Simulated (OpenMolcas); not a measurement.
# Pa4+: moving or changing the point charges

Pa4+ among 6 point charges of -1 e arranged as a tetragonal octahedron (D4h), 2.78 Å from the ion, with the axial distance 2.836 Å.

```yaml
Program: OpenMolcas
Method: "SS-CASPT2, IPEA 0.25 Eh, imaginary shift 0.1 Eh (closed shells correlated: 6s 6p)"
Basis: ANO-RCC-VDZP [8s7p5d3f1g]
Scalar_Hamiltonian: DKH2, point nucleus
Active_space: 1 electron in 7 orbitals (5f)
State_averaging: 2S+1 = 2 odd, 7 roots
Spin-orbit_coupling: state interaction with AMFI integrals over the reference wave functions
```

Runs around this geometry, states (labels of D4, the rotations of D4h). Energies in cm-1 above the lowest state or level, χT in cm3 K/mol.

| R (Å) | q (e) | Ground state | First state of that spin | First gap with spin-orbit (degeneracies) | Width of lowest J | χT at 300 K |
| --- | --- | --- | --- | --- | --- | --- |
| 2.78 | -0.5 | 2E | 2B1 7 | 160 (2, 2) | 202 | 0.777 |
| 2.78 | -1 | 2B1 | 2E 220 | 370 (2, 2) | 469 | 0.668 |
| 2.95 | -1 | 2B1 | 2E 110 | 260 (2, 2) | 330 | 0.732 |
| 3.18 | -1 | 2B1 | 2E 4 | 160 (2, 2) | 215 | 0.775 |

Taking the width of the lowest J multiplet as R^-n, n = -ln(215 / 469) / ln(3.18 / 2.78) = 5.8 between the shortest and longest distance.

Scaling the charges by -0.5 / -1 = 0.50 scales the width of the lowest J multiplet by 202 / 469 = 0.43; with fixed orbitals a first-order splitting would follow the charge.

The ground state changes within this set.

This is an electrostatic model: the charges have no orbitals. No measured value stands beside these numbers.

Time and hardware: 4 timed runs behind this took 1.7 to 2.2 s of wall time each, on one thread of Arm Neoverse V1 or Intel Xeon Platinum 8488C (Sapphire Rapids), where recorded. Launch command: `OMP_NUM_THREADS=1 MOLCAS_MEM=2252 MOLCAS_PROJECT=a pymolcas a.inp > a.log`. Some hosts were shared with other jobs, which can slow a run.
